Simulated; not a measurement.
Nudged elastic band run: F4H3W

Input:

```yaml
crystal:
  periodic: [false, false, false]
  atoms:
    - { symbol: W, position_ang: [0.139542, -0.418939, 1.404649] }
    - { symbol: F, position_ang: [-0.338912, 1.220213, 2.239031] }
    - { symbol: F, position_ang: [1.474039, 0.446275, 0.485874] }
    - { symbol: H, position_ang: [0.207776, 1.248173, -1.987605] }
    - { symbol: H, position_ang: [-1.277712, -0.373074, 0.496709] }
    - { symbol: F, position_ang: [0.627717, -2.052737, 0.565528] }
    - { symbol: H, position_ang: [-0.495547, 1.120131, -2.249471] }
    - { symbol: F, position_ang: [-0.206902, -1.320044, 2.965283] }
magnetization:
  spin_polarized: true
  initial_magnetization: 1
basis:
  gaussian: { orbitals: def2-SVP }
hamiltonian:
  xc: b3lyp
neb:
  order_check: false
  images: 5
  f_tol: 0.03
  max_iterations: 60
  final_atoms:
    - { symbol: W, position_ang: [-0.00607806, 0.21310371, 0.96628392] }
    - { symbol: F, position_ang: [-0.08922533, 1.13564037, 2.5616965] }
    - { symbol: F, position_ang: [1.41887028, 1.23822065, 0.31958071] }
    - { symbol: H, position_ang: [-0.87425108, 1.02324816, -0.26367354] }
    - { symbol: H, position_ang: [0.12081193, -0.46354956, -1.13016938] }
    - { symbol: F, position_ang: [-1.62930744, -0.74394649, 0.8658072] }
    - { symbol: H, position_ang: [0.59495439, -0.98801551, -0.8135852] }
    - { symbol: F, position_ang: [0.5942263, -1.54470333, 1.4140578] }
  initial_path:
    images:
      - { positions_ang: [[0.139542, -0.418939, 1.404649], [-0.338912, 1.220213, 2.239031], [1.474039, 0.446275, 0.485874], [0.207776, 1.248173, -1.987605], [-1.277712, -0.373074, 0.496709], [0.627717, -2.052737, 0.565528], [-0.495547, 1.120131, -2.249471], [-0.206902, -1.320044, 2.965283]] }
      - { positions_ang: [[0.10415536, -0.28299444, 0.9363618], [-0.26716038, 0.81961394, 2.19058711], [1.59211569, 0.4369361, 0.36669831], [0.0175265, 1.3860336, -1.34291111], [-1.39693391, -0.38548181, 0.29122659], [0.57170923, -1.97195885, 0.39606114], [-0.27636311, 0.73499248, -2.0713894], [-0.21504839, -0.86714303, 3.15336355]] }
      - { positions_ang: [[0.06876872, -0.14704988, 0.4680746], [-0.19540875, 0.41901489, 2.14214322], [1.71019238, 0.4275972, 0.24752262], [-0.172723, 1.52389421, -0.69821722], [-1.51615582, -0.39788963, 0.08574419], [0.51570146, -1.8911807, 0.22659428], [-0.05717922, 0.34985397, -1.89330779], [-0.22319477, -0.41424206, 3.34144411]] }
      - { positions_ang: [[0.03338208, -0.01110532, -0.0002126], [-0.12365713, 0.01841583, 2.09369933], [1.82826908, 0.4182583, 0.12834692], [-0.3629725, 1.66175481, -0.05352333], [-1.63537772, -0.41029744, -0.11973822], [0.45969369, -1.81040255, 0.05712742], [0.16200467, -0.03528455, -1.71522619], [-0.23134116, 0.03865891, 3.52952466]] }
      - { positions_ang: [[0.0202287, 0.06363102, 0.3219529], [-0.11217986, 0.39082401, 2.24969839], [1.69180281, 0.69157908, 0.19209152], [-0.53339869, 1.44891926, -0.1235734], [-1.04998117, -0.42804815, -0.45654861], [-0.23664002, -1.4549172, 0.32668735], [0.30632124, -0.35286153, -1.41467919], [0.04384799, -0.4891285, 2.82436904]] }
      - { positions_ang: [[0.00707532, 0.13836737, 0.64411841], [-0.1007026, 0.76323219, 2.40569744], [1.55533655, 0.96489987, 0.25583611], [-0.70382489, 1.23608371, -0.19362347], [-0.46458462, -0.44579885, -0.79335899], [-0.93297373, -1.09943184, 0.59624727], [0.45063782, -0.67043852, -1.11413219], [0.31903715, -1.01691591, 2.11921342]] }
      - { positions_ang: [[-0.00607806, 0.21310371, 0.96628392], [-0.08922533, 1.13564037, 2.5616965], [1.41887028, 1.23822065, 0.31958071], [-0.87425108, 1.02324816, -0.26367354], [0.12081193, -0.46354956, -1.13016938], [-1.62930744, -0.74394649, 0.8658072], [0.59495439, -0.98801551, -0.8135852], [0.5942263, -1.54470333, 1.4140578]] }
```

Command:

```bash
$ dft run input.yaml --threads 4 --pin off --max-ram 5120MiB --backend cpu --events-out ev --progress --plain --runs-dir out
```

Output, in part (warnings, iteration lines):

```
NEB end point (image 0): max|allowed force component| = 2.827e-2 eV/Å (the criterion of neb.relax_end_points is 1.000e-2)
NEB end point (image 6): max|allowed force component| = 2.882e-2 eV/Å (the criterion of neb.relax_end_points is 1.000e-2)
NEB iter   1: max|band force component| = 3.170e1 eV/Å  barrier→ = 20.7198 eV  barrier← = 20.2659 eV  Δτ_max = 0.2000 Å  (1155 SCF iters)
NEB iter   2: max|band force component| = 8.500e0 eV/Å  barrier→ = 10.7771 eV  barrier← = 10.3232 eV  Δτ_max = 0.2000 Å  (338 SCF iters)
NEB iter   3: max|band force component| = 6.286e0 eV/Å  barrier→ = 8.4788 eV  barrier← = 8.0249 eV  Δτ_max = 0.2000 Å  (314 SCF iters)
NEB iter   4: max|band force component| = 3.907e0 eV/Å  barrier→ = 6.4307 eV  barrier← = 5.9768 eV  Δτ_max = 0.2000 Å  (275 SCF iters)
NEB iter   5: max|band force component| = 2.564e0 eV/Å  barrier→ = 5.4724 eV  barrier← = 5.0185 eV  Δτ_max = 0.2000 Å  (282 SCF iters)
NEB iter   6: max|band force component| = 1.184e0 eV/Å  barrier→ = 5.0969 eV  barrier← = 4.6430 eV  Δτ_max = 0.2000 Å  (275 SCF iters)
NEB iter   7: max|band force component| = 1.043e0 eV/Å  barrier→ = 4.9592 eV  barrier← = 4.5053 eV  Δτ_max = 0.2000 Å  (279 SCF iters)
NEB iter   8: max|band force component| = 1.671e0 eV/Å  barrier→ = 4.7332 eV  barrier← = 4.2793 eV  Δτ_max = 0.1014 Å  (307 SCF iters)
NEB iter   9: max|band force component| = 4.841e0 eV/Å  barrier→ = 4.6731 eV  barrier← = 4.2192 eV  Δτ_max = 0.0506 Å  (269 SCF iters)
NEB iter  10: max|band force component| = 3.223e0 eV/Å  barrier→ = 4.6685 eV  barrier← = 4.2146 eV  Δτ_max = 0.0507 Å  (238 SCF iters)
NEB iter  11: max|band force component| = 2.132e0 eV/Å  barrier→ = 4.6779 eV  barrier← = 4.2240 eV  Δτ_max = 0.1011 Å  (234 SCF iters)
NEB iter  12: max|band force component| = 1.806e0 eV/Å  barrier→ = 4.7552 eV  barrier← = 4.3013 eV  Δτ_max = 0.2000 Å  (249 SCF iters)
NEB iter  13: max|band force component| = 1.732e0 eV/Å  barrier→ = 4.9183 eV  barrier← = 4.4644 eV  Δτ_max = 0.2000 Å  (265 SCF iters)
NEB iter  14: max|band force component| = 1.780e0 eV/Å  barrier→ = 4.9085 eV  barrier← = 4.4546 eV  Δτ_max = 0.1001 Å  (255 SCF iters)
NEB iter  15: max|band force component| = 1.281e0 eV/Å  barrier→ = 4.8149 eV  barrier← = 4.3610 eV  Δτ_max = 0.1978 Å  (247 SCF iters)
NEB iter  16: max|band force component| = 8.073e0 eV/Å  barrier→ = 4.2449 eV  barrier← = 3.7910 eV  Δτ_max = 0.0985 Å  (279 SCF iters)
NEB iter  17: max|band force component| = 6.472e0 eV/Å  barrier→ = 3.5764 eV  barrier← = 3.1225 eV  Δτ_max = 0.2000 Å  (237 SCF iters)
NEB iter  18: max|band force component| = 3.838e0 eV/Å  barrier→ = 2.7913 eV  barrier← = 2.3374 eV  Δτ_max = 0.2000 Å  (237 SCF iters)
NEB iter  19: max|band force component| = 4.343e0 eV/Å  barrier→ = 2.0826 eV  barrier← = 1.6287 eV  Δτ_max = 0.0992 Å  (231 SCF iters)
NEB iter  20: max|band force component| = 3.258e0 eV/Å  barrier→ = 1.7955 eV  barrier← = 1.3416 eV  Δτ_max = 0.2000 Å  (207 SCF iters)
NEB iter  21: max|band force component| = 3.509e0 eV/Å  barrier→ = 1.1760 eV  barrier← = 0.7221 eV  Δτ_max = 0.1964 Å  (225 SCF iters)
NEB iter  22: max|band force component| = 5.607e0 eV/Å  barrier→ = 1.1773 eV  barrier← = 0.7234 eV  Δτ_max = 0.1009 Å  (225 SCF iters)
NEB iter  23: max|band force component| = 8.832e-1 eV/Å  barrier→ = 0.8351 eV  barrier← = 0.3812 eV  Δτ_max = 0.2000 Å  (217 SCF iters)
NEB iter  24: max|band force component| = 1.266e0 eV/Å  barrier→ = 0.7709 eV  barrier← = 0.3170 eV  Δτ_max = 0.2000 Å  (230 SCF iters)
NEB iter  25: max|band force component| = 9.179e-1 eV/Å  barrier→ = 0.6600 eV  barrier← = 0.2061 eV  Δτ_max = 0.2000 Å  (236 SCF iters)
NEB iter  26: max|band force component| = 8.438e-1 eV/Å  barrier→ = 0.6091 eV  barrier← = 0.1552 eV  Δτ_max = 0.2000 Å  (243 SCF iters)
NEB iter  27: max|band force component| = 5.465e-1 eV/Å  barrier→ = 0.6293 eV  barrier← = 0.1754 eV  Δτ_max = 0.2000 Å  (238 SCF iters)
NEB iter  28: max|band force component| = 1.094e0 eV/Å  barrier→ = 0.7625 eV  barrier← = 0.3086 eV  Δτ_max = 0.1006 Å  (236 SCF iters)
NEB iter  29: max|band force component| = 1.216e0 eV/Å  barrier→ = 0.7394 eV  barrier← = 0.2855 eV  Δτ_max = 0.1007 Å  (222 SCF iters)
NEB iter  30: max|band force component| = 1.143e0 eV/Å  barrier→ = 0.7334 eV  barrier← = 0.2795 eV  Δτ_max = 0.2000 Å  (226 SCF iters)
NEB iter  31: max|band force component| = 1.700e0 eV/Å  barrier→ = 0.8069 eV  barrier← = 0.3530 eV  Δτ_max = 0.1998 Å  (226 SCF iters)
NEB iter  32: max|band force component| = 2.552e0 eV/Å  barrier→ = 1.1789 eV  barrier← = 0.7250 eV  Δτ_max = 0.2000 Å  (225 SCF iters)
NEB iter  33: max|band force component| = 2.510e0 eV/Å  barrier→ = 1.9173 eV  barrier← = 1.4634 eV  Δτ_max = 0.1991 Å  (227 SCF iters)
NEB iter  34: max|band force component| = 2.922e0 eV/Å  barrier→ = 2.4883 eV  barrier← = 2.0344 eV  Δτ_max = 0.2000 Å  (224 SCF iters)
NEB iter  35: max|band force component| = 2.899e0 eV/Å  barrier→ = 2.6248 eV  barrier← = 2.1709 eV  Δτ_max = 0.2000 Å  (231 SCF iters)
NEB iter  36: max|band force component| = 2.815e0 eV/Å  barrier→ = 3.0388 eV  barrier← = 2.5849 eV  Δτ_max = 0.2000 Å  (242 SCF iters)
NEB iter  37: max|band force component| = 2.564e0 eV/Å  barrier→ = 3.3361 eV  barrier← = 2.8822 eV  Δτ_max = 0.1996 Å  (254 SCF iters)
NEB iter  38: max|band force component| = 2.097e0 eV/Å  barrier→ = 3.6405 eV  barrier← = 3.1866 eV  Δτ_max = 0.1966 Å  (273 SCF iters)
NEB iter  39: max|band force component| = 1.701e0 eV/Å  barrier→ = 4.0067 eV  barrier← = 3.5528 eV  Δτ_max = 0.2000 Å  (254 SCF iters)
NEB iter  40: max|band force component| = 1.816e0 eV/Å  barrier→ = 4.1004 eV  barrier← = 3.6465 eV  Δτ_max = 0.0998 Å  (243 SCF iters)
NEB iter  41: max|band force component| = 2.180e0 eV/Å  barrier→ = 3.8171 eV  barrier← = 3.3633 eV  Δτ_max = 0.1014 Å  (239 SCF iters)
NEB iter  42: max|band force component| = 2.331e0 eV/Å  barrier→ = 3.4480 eV  barrier← = 2.9941 eV  Δτ_max = 0.1014 Å  (273 SCF iters)
NEB iter  43: max|band force component| = 2.785e0 eV/Å  barrier→ = 2.9138 eV  barrier← = 2.4599 eV  Δτ_max = 0.1998 Å  (258 SCF iters)
NEB iter  44: max|band force component| = 3.396e0 eV/Å  barrier→ = 2.2173 eV  barrier← = 1.7634 eV  Δτ_max = 0.2000 Å  (276 SCF iters)
NEB iter  45: max|band force component| = 3.490e0 eV/Å  barrier→ = 1.5496 eV  barrier← = 1.0958 eV  Δτ_max = 0.1009 Å  (241 SCF iters)
NEB iter  46: max|band force component| = 2.870e0 eV/Å  barrier→ = 1.1622 eV  barrier← = 0.7083 eV  Δτ_max = 0.2000 Å  (234 SCF iters)
NEB iter  47: max|band force component| = 1.384e0 eV/Å  barrier→ = 0.7405 eV  barrier← = 0.2866 eV  Δτ_max = 0.2000 Å  (235 SCF iters)
NEB iter  48: max|band force component| = 1.693e0 eV/Å  barrier→ = 0.7849 eV  barrier← = 0.3310 eV  Δτ_max = 0.1001 Å  (230 SCF iters)
NEB iter  49: max|band force component| = 8.782e-1 eV/Å  barrier→ = 0.8363 eV  barrier← = 0.3824 eV  Δτ_max = 0.2000 Å  (232 SCF iters)
NEB iter  50: max|band force component| = 8.266e-1 eV/Å  barrier→ = 0.8923 eV  barrier← = 0.4384 eV  Δτ_max = 0.2000 Å  (234 SCF iters)
NEB iter  51: max|band force component| = 7.541e-1 eV/Å  barrier→ = 0.8720 eV  barrier← = 0.4181 eV  Δτ_max = 0.2000 Å  (225 SCF iters)
NEB iter  52: max|band force component| = 1.641e0 eV/Å  barrier→ = 1.2005 eV  barrier← = 0.7466 eV  Δτ_max = 0.1008 Å  (230 SCF iters)
NEB iter  53: max|band force component| = 6.743e-1 eV/Å  barrier→ = 0.9295 eV  barrier← = 0.4756 eV  Δτ_max = 0.2000 Å  (223 SCF iters)
NEB iter  54: max|band force component| = 6.682e-1 eV/Å  barrier→ = 0.8545 eV  barrier← = 0.4006 eV  Δτ_max = 0.0998 Å  (244 SCF iters)
NEB iter  55: max|band force component| = 7.033e-1 eV/Å  barrier→ = 0.8137 eV  barrier← = 0.3598 eV  Δτ_max = 0.1949 Å  (235 SCF iters)
NEB iter  56: max|band force component| = 1.130e0 eV/Å  barrier→ = 0.7885 eV  barrier← = 0.3346 eV  Δτ_max = 0.1988 Å  (234 SCF iters)
NEB iter  57: max|band force component| = 1.101e0 eV/Å  barrier→ = 0.7549 eV  barrier← = 0.3010 eV  Δτ_max = 0.1985 Å  (236 SCF iters)
NEB iter  58: max|band force component| = 1.073e0 eV/Å  barrier→ = 0.7099 eV  barrier← = 0.2560 eV  Δτ_max = 0.1996 Å  (257 SCF iters)
NEB iter  59: max|band force component| = 1.476e0 eV/Å  barrier→ = 0.6615 eV  barrier← = 0.2076 eV  Δτ_max = 0.2000 Å  (246 SCF iters)
NEB iter  60: max|band force component| = 1.718e0 eV/Å  barrier→ = 0.6349 eV  barrier← = 0.1810 eV  Δτ_max = 0.2000 Å  (235 SCF iters)
Error: NEB band did not converge after 60 iterations: max|band force component| = 1.72e0 eV/Å (threshold 3.0e-2); raise `neb.max_iterations` in a new run, which can start from the last band evaluated (`neb.initial_path`, with `crystal.atoms` and `neb.final_atoms` set to its first and last images), …
```

The run ended unconverged. The band didn't meet its force threshold, so its energies are provisional: the largest band force was still 1.72 eV/Å, and over the last iterations the top moved between 0.63 and 0.71 eV. Neighbouring images lie up to 4.5 Å apart, so the band is torn or far too coarse. Inner images lie below an end point, which means an intermediate or an end that isn't the lowest structure nearby.

Final band (atoms are numbered from 1 in the order of the input):

```
image  path coordinate (Å)  energy (eV)  H4–H7 (Å)  W1–H4 (Å)  H5–H7 (Å)
    0                 0.00         0.00       0.76       3.78       3.22
    1                 3.78         0.62       1.56       2.00       2.15
    2                 7.56         0.63       4.06       4.57       3.97
    3                12.00         0.09       2.45       3.37       2.90
    4                16.47         0.25       1.93       1.69       0.76
    5                20.94         0.02       3.58       1.68       0.76
    6                25.40         0.45       2.55       1.71       0.77
```

Run time: 15 min on 4 threads of Arm Neoverse V1, with other jobs on the host, peak memory 0.42 GiB.
